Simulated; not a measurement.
Dy2+, 64 electrons, occupied as [Xe] 4f10. Method: Dirac Kohn-Sham, PBE, spin-unpolarised, spherical densities, point nucleus; open shells are shared between the two j in proportion to 2j + 1; computed with a radial shooting solver on a logarithmic mesh with Libxc functionals.

Normalised radial functions P(r) = r R(r) (large component), r in bohr:

```
   r/bohr * 4d5/2, o 5s1/2 (the largest magnitude, 1.36, reaches the edge; | marks zero, & curves that meet)
  0.00133                             *o
 0.001759                             *o
 0.002328                             * o
  0.00308                             * o
 0.004076                             * o
 0.005393                             *  o
 0.007135                             *  o
 0.009441                             *  o
  0.01249                             *  o
   0.0164                             * o
  0.02169                             |&
   0.0287                            o|*
  0.03798                          o  |  *
  0.05025                        o    |    *
  0.06649                        o    |       *
  0.08797                           o |           *
   0.1164                             |  o           *
    0.154                             |      o        *
   0.2038                             |     o   *
   0.2696                           *o|
   0.3567            *       o        |
    0.472  *                o         |
   0.6245  *                          o
   0.8264          *                  |            o
    1.093                    *        |                   o
    1.447                          *  |                 o
    1.914                            *|         o
    2.533                             *   o
    3.351                             *o
    4.434                             &
```

4d5/2: eigenvalue -163.97 eV, 1 radial node at r = 0.258 bohr, <r> = 0.615 bohr, 90 % of the charge inside 0.925 bohr. 5s1/2: eigenvalue -62.933 eV, 4 radial nodes at r = 0.0256, 0.102, 0.265, 0.628 bohr, <r> = 1.30 bohr, 90 % of the charge inside 1.88 bohr.

The calculation behind this took 0.19 s of wall time on one thread (processor not recorded).
